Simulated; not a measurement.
Effect of the nuclear size on neutral livermorium, [Rn] 5f14 6d10 7s2 7p4. Calculated with a radial shooting solver on a logarithmic mesh with Libxc functionals: Dirac Kohn-Sham, exchange-only LDA, spin-unpolarised, spherical densities, finite nucleus; open shells are shared between the two j in proportion to 2j + 1; Fermi nuclear charge, rms radius 6.12 fm. The rms radius is varied about that value; shifts are against it.

| rms radius (fm) | total energy shift (eV) | density at nucleus (e/bohr^3) | 1s1/2 shift (meV) | 2s1/2 shift (meV) | 6s1/2 shift (meV) | 6p1/2 shift (meV) | 7s1/2 shift (meV) | 7p1/2 shift (meV) | 7p3/2 shift (meV) |
|---|---|---|---|---|---|---|---|---|---|
| 5.0634 | -1330 | 6.104e+07 | -462000 | -104000 | -576 | -98.6 | -88.1 | -8.64 | 3.37 |
| 5.7124 | -514 | 5.396e+07 | -179000 | -40100 | -222 | -38.3 | -34.0 | -3.36 | 1.31 |
| 6.1226 | 0 | 5.027e+07 | 0.000 | 0.000 | 0.000 | 0.000 | 0.000 | 0.000 | 0.000 |
| 6.5328 | 514 | 4.705e+07 | 179000 | 40000 | 222 | 38.4 | 33.9 | 3.37 | -1.31 |
| 6.992 | 1090 | 4.388e+07 | 379000 | 84700 | 469 | 81.5 | 71.7 | 7.15 | -2.78 |

Slopes of the eigenvalues against <r^2> in GHz/fm^2, as finite differences over the two radii next to the reference (eigenvalue slopes, not the field-shift constants of lines): 1s1/2 8600000, 2s1/2 1930000, 6s1/2 10700, 6p1/2 1850, 7s1/2 1630, 7p1/2 162, 7p3/2 -63.1.

Time and hardware: 5 timed runs behind this took 0.23 s of wall time each, on one thread (processor not recorded).
